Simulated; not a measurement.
Ionisation of the fermium ion Fm3+, [Rn] 5f11, to [Rn] 5f10 as the strength of local exchange is varied. All-electron calculation, Dirac Kohn-Sham, Slater X-alpha exchange (alpha = 2/3 is LDA exchange), no correlation, spin-unpolarised, spherical densities, finite nucleus; open shells are shared between the two j in proportion to 2j + 1; Fermi nuclear charge, rms radius 5.89 fm (estimated from 0.836 A^(1/3) + 0.57 fm). Program: a radial shooting solver on a logarithmic mesh with Libxc functionals.

| alpha | E(Fm3+) (hartree) | exchange (hartree) | IE (eV) | -e of the level emptied (eV) | <r> of it (bohr) |
|---|---|---|---|---|---|
| 0.667 | -34852.1314 | -532.3721 | 41.193 | 32.167 (5f7/2) | 1.084 |
| 0.685 | -34866.5013 | -546.9741 | 41.705 | 32.638 (5f7/2) | 1.081 |
| 0.733 | -34904.8514 | -585.9728 | 43.087 | 33.914 (5f7/2) | 1.072 |
| 0.749 | -34917.6445 | -598.9918 | 43.554 | 34.344 (5f7/2) | 1.069 |
| 0.795 | -34954.4519 | -636.4754 | 44.909 | 35.599 (5f7/2) | 1.060 |
| 0.879 | -35021.7693 | -705.1307 | 47.438 | 37.948 (5f7/2) | 1.046 |

NIST Atomic Spectra Database: 39.3 +/- 0.4 eV (semi-empirical). The central value is not met in this range of alpha. Spin polarisation and multiplet splitting are left out, so open shells lie too high by an amount that depends on their filling. Sharing an open shell by 2j + 1 raises it above the true ground level by a part of the spin-orbit splitting, which enters the differences from NIST.

Beside tabulated values, note that spin-unpolarised runs miss the spin-polarisation part of the exchange energy of open shells.

Time and hardware: 12 timed runs behind this took 0.24 to 0.25 s of wall time each (median 0.25 s), on one thread (processor not recorded).
